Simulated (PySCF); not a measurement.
## NMR problem set

- geometry: GFN2-xTB
- GIAO PBE0/pcSseg-1 shieldings
- program: PySCF
- single conformer, averaged over atoms made equivalent by symmetry, fast rotation or ring inversion, in vacuum, non-relativistic Hamiltonian

δ = σ(ref) − σ, references computed at the same level: 1H (31.72 ppm), 13C (186.93 ppm) vs TMS. Splittings of carbon signals by F and P are missing where no couplings were computed. Where no couplings were computed, multiplicities follow the n + 1 count of equivalent neighbours, and m marks all less simple cases (inequivalent or close neighbours, rings, F or P nearby). Acid and N–H amide carbonyl carbons lie up to 10 ppm further downfield in solution (hydrogen bonding). Shifts are as computed. Against solution values, carbons near 30 ppm lie about +3 ppm off and those near 130 ppm about +5 ppm. Of 1309 compounds with measured shifts, 239 miss one by over three times the rms of a fit or turn the order of signals round; such compounds aren't used in these exercises. OH and NH positions are gas-phase values without hydrogen bonding to other molecules.

Q: C₄H₃F₅O. 1H NMR (300 MHz, computed): δ 6.55 (m, 1H), 6.48 (m, 1H), 5.35 (m, 1H). 13C{1H} NMR (computed): δ 153.7 (CH), 131.0 (C), 126.3 (CH), 110.7 (CH). Identify the compound.

A: SMILES C(=C/OC(F)F)/C(F)(F)F. The formula gives 1 degree of unsaturation (no ring in the answer). 4 carbon signals for 4 carbons: no two carbons are equivalent. Carbon types of the structure: 1 × C, 3 × CH, which accounts for all hydrogens. δC 153.7: alkene carbon bearing oxygen; an sp2 carbon further deshielded by the attached heteroatom. δC 131.0: CF3 carbon; 3 electronegative neighbours deshield it. δC 126.3: sp3 CH bonded to 2 F and O; 3 electronegative neighbours deshield it. δC 110.7: β carbon of an enol-ether or enamine type C=C; the O or N lone pair pushes π density onto this β carbon and shields it.

This is the structure that produced the data.

Q: C₇H₉NO. 1H NMR (500 MHz, computed): δ 5.82 (m, 1H), 5.78 (m, 1H), 4.86 (br, 1H), 3.17 (d, 3H), 2.08 (s, 3H). 13C{1H} NMR (computed): δ 154.7 (C), 134.4 (C), 134.2 (CH2), 92.7 (C), 90.6 (C), 26.4 (CH3), 26.0 (CH3). Identify the compound.

A: `C=C(C)C#CC(=O)NC`. Rings plus π bonds: 4 (no ring in the answer). 7 carbon signals for 7 carbons: no two carbons are equivalent. Carbon types of the structure: 4 × C, 1 × CH2, 2 × CH3, leaving 1 H on heteroatoms. δC 154.7: amide carbonyl carbon; it is a carbonyl in resonance with an O or N lone pair, the region of acids, esters and amides. δC 134.4: fully substituted alkene carbon; an sp2 carbon of a C=C bond. δC 134.2: terminal =CH2 carbon; as expected for a trigonal carbon in a double bond. δC 92.7, 90.6: alkyne carbon; the triple bond shields along its axis, which puts it between sp3 and sp2 carbons.

The data come from this structure; uniqueness wasn't tested.

Time and hardware: of two timed runs behind this (PBE0/pcSseg-1 NMR shielding; inputs of 13 to 18 atoms), the shorter took 51 s of wall time and the longer 91 s, on one thread of Arm Neoverse N1 (where recorded). Some hosts were shared, so the times are rough.
